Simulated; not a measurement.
Input (SVWN5/def2-TZVPD):

Input:
```yaml
crystal:
  periodic: [false, false, false]
  atoms:
    - {symbol: B, position_ang: [0.11956204, 0.20438511, 0.05739984]}
    - {symbol: H, position_ang: [-1.03969664, -0.32502172, 0.16632257]}
    - {symbol: H, position_ang: [-0.18756538, -0.93286924, 0.55573881]}
    - {symbol: H, position_ang: [0.62945182, 0.23596541, -1.00906060]}
basis:
  gaussian:
    orbitals: def2-TZVPD
hamiltonian:
  xc: {name: SVWN5}
magnetization: {spin_polarized: true, initial_magnetization: 2}
output: {forces: true}
```

Output:

```
WARN dft: RAYON_NUM_THREADS=1 ignored (pool sized by the plan → 1); use --threads N
Functional definition: SVWN5
integrals: 0.01 GiB planned
318 factors; their error is unknown
mean field: 0.12 GiB planned
mean field evaluation 1: about -709.6138 eV, gradient 1.6e1 eV
mean field evaluation 2: about -709.6066 eV, gradient 1.6e1 eV
mean field evaluation 4: about -711.5312 eV, gradient 3.8e-1 eV
mean field evaluation 8: about -711.5249 eV, gradient 1.8e-3 eV
mean field -711.52485610 eV, -26.1480561728 hartree, gradient 2.0e-5 eV, S^2 2.002364; 0 other end points of the search recorded, 0 dependent functions left out
the calculation of the forces begins
reference -711.52488752 eV, -26.1480573274 hartree; 5, 3 occupied and 59, 61 virtual orbitals, 318 factors
Total energy: -711.52488752 eV, -26.1480573274 hartree
Atom 0 at     0.119562     0.204385     0.057400 Å, force    -0.010582     0.114808     0.202363 eV/Å
Atom 1 at    -1.039697    -0.325022     0.166323 Å, force    -0.087146    -0.049687     0.020771 eV/Å
Atom 2 at    -0.187565    -0.932869     0.555739 Å, force    -0.037997    -0.084746     0.043231 eV/Å
Atom 3 at     0.629452     0.235965    -1.009061 Å, force     0.135725     0.019625    -0.266365 eV/Å
Dipole moment:    -0.190689    -0.249476     0.027859 e Å
```
